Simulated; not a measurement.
A set of 12 reactions (redistribution), with CCSD(T)/CBS values in kJ/mol:

```tsv
reaction	ΔE
`C#[C][AlH][CH2]C` + `[NH2][Ge][NH2]` → `C#[C][AlH][NH2]` + `C[CH2][Ge][NH2]`	-37.8
`C=C[SiH2]Br` + `Cl[SiH2]S[SiH](Cl)Cl` → `C=C[SiH2]S[SiH](Cl)Cl` + `Cl[SiH2]Br`	-3.4
`[OH][GeH2][CH2][SiH](O)F` + `C[SiH2]O` → `C[SiH](O)F` + `O[SiH2][CH2][GeH2][OH]`	2.1
`C[O][SnH2][F]` + `N[SiH](N)O` → `C[O][SnH3]` + `N[Si](N)(O)F`	-97.2
`C#C[SiH2]CO` + `[F][GeH2][Br]` → `OC[SiH2]Br` + `C#[C][GeH2][F]`	2.8
`[CH3][AlH][S]C` + `[F][SnH]([SH])[Cl]` → `C[S][AlH2]` + `C[S][SnH]([F])[Cl]`	52.7
`OC([SiH3])([SiH3])S` + `[F][AlH][S][SiH3]` → `[SiH3][AlH][S][SiH3]` + `OC(F)([SiH3])S`	228.5
`CB([SiH3])Cl` + `C[O][Al]([OH])[Cl]` → `CB(Cl)Cl` + `C[O][Al]([OH])[SiH3]`	43.9
`[SiH3][SiH2]Br` + `F/C(Br)=C\[SiH3]` → `[SiH3][SiH](Br)Br` + `F/C=C/[SiH3]`	-158.4
`O=C=[N][Hf]([OH])([OH])[F]` + `[CH3][AlH][OH]` → `[OH][Hf]([OH])([OH])[F]` + `[CH3][AlH][N]=C=O`	2.6
`[SiH3][CH2][AlH][CH2]Cl` + `[SiH3][SiH2]Cl` → `[SiH3][CH2][AlH][SiH3]` + `ClC[SiH2]Cl`	10.6
`NC[SiH]([SiH3])S` + `[SnH4]` → `[SiH3][SiH2]S` + `N[CH2][SnH3]`	21.5
```

Computed with an electronic-structure code on PBE0-D4/def2-TZVP structures; ΔE is electronic, products minus reactants. CCSD(T)/CBS is the MP2 limit (def2-TZVPP, def2-QZVPP) plus CCSD(T) − MP2 in def2-TZVPP, frozen cores. This one scheme is used for every species. Double bonds are as drawn, so ΔE can hold a change between cis and trans. DFT in def2-TZVPP. B3LYP here is the variant with VWN-RPA as its local correlation; programs differ in this. Elements past krypton have def2 core potentials. For Br, Ge, Hf, Sn outer-core shells are correlated without core-valence functions, which leaves a few kJ/mol of doubt a bond. Scalar relativity is left out up to krypton. Each species was taken in one conformer, which may not be the lowest. Close contacts that the SMILES don't draw, and that count in the energies: Cl···Al 2.48 Å in `[SiH3][CH2][AlH][CH2]Cl`.

Question: Give the mean, mean absolute and largest difference (level minus CCSD(T)/CBS, kJ/mol) for: PBE-D4, r2SCAN-D4, PBE0-D4, B3LYP-D4, ωB97M-V, PBE0, HF/def2-TZVPP, SCS-MP2/def2-TZVPP, HF/def2-QZVPP, MP2/def2-QZVPP, SCS-MP2/def2-QZVPP, HF/CBS(def2), MP2/CBS(def2), CCSD/CBS(def2). (An estimate is asked.)

Answer: the program gave:
```json
{"level": "PBE-D4", "mean": "-0.2", "mean absolute": "8.3", "largest": "-33.3"}
{"level": "r2SCAN-D4", "mean": "1.3", "mean absolute": "5.6", "largest": "-18.0"}
{"level": "PBE0-D4", "mean": "-1.0", "mean absolute": "5.8", "largest": "-26.3"}
{"level": "B3LYP-D4", "mean": "0.7", "mean absolute": "4.1", "largest": "-13.4"}
{"level": "ωB97M-V", "mean": "1.1", "mean absolute": "3.9", "largest": "9.3"}
{"level": "PBE0", "mean": "-1.1", "mean absolute": "6.2", "largest": "-28.5"}
{"level": "HF/def2-TZVPP", "mean": "-1.7", "mean absolute": "6.7", "largest": "-13.3"}
{"level": "SCS-MP2/def2-TZVPP", "mean": "0.9", "mean absolute": "2.0", "largest": "7.7"}
{"level": "HF/def2-QZVPP", "mean": "-1.0", "mean absolute": "6.2", "largest": "12.2"}
{"level": "MP2/def2-QZVPP", "mean": "1.7", "mean absolute": "2.4", "largest": "20.5"}
{"level": "SCS-MP2/def2-QZVPP", "mean": "1.3", "mean absolute": "2.2", "largest": "13.4"}
{"level": "HF/CBS(def2)", "mean": "-1.0", "mean absolute": "6.2", "largest": "12.2"}
{"level": "MP2/CBS(def2)", "mean": "1.6", "mean absolute": "3.0", "largest": "22.1"}
{"level": "CCSD/CBS(def2)", "mean": "-0.4", "mean absolute": "1.4", "largest": "-3.0"}
```

The largest T1 diagnostic in the set is 0.017, for `O=C=[N][Hf]([OH])([OH])[F]` (customary mark 0.02).

CCSD(T)/CBS is a level of theory with its own doubt, and the functionals carry their triple-zeta basis error, so these figures describe this set and don't rank the functionals.

Wall-clock times of runs on species here (5 to 14 atoms): PBE-D4/def2-TZVPP single point (48 runs), 0.71 to 7.5 s each on 2 to 4 threads, plus one NVIDIA H100 GPU for 5 of the runs; B3LYP-D4/def2-TZVPP single point (48 runs), 0.8 to 14 s each on 2 to 4 threads, plus one NVIDIA H100 GPU for 5 of the runs; B97M-V/def2-TZVPP single point (37 runs), 2.1 to 19 s each on 2 to 4 threads; wB97M-V/def2-TZVPP single point (48 runs), 3.3 to 28 s each on 2 to 4 threads, plus one NVIDIA H100 GPU for 5 of the runs; PBE0-D4/def2-TZVP relaxation (48 runs), 2.6 s to 4.2 min each on 2 to 4 threads, plus one NVIDIA H100 GPU for 6 of the runs; PBE0-D4/def2-TZVP vibrational analysis (37 runs), 22 s to 7.9 min each on 2 to 4 threads. They ran on various AMD EPYC, Arm Neoverse and Intel Xeon processors (where recorded). Some hosts and some GPUs were shared, and the program was a development build.
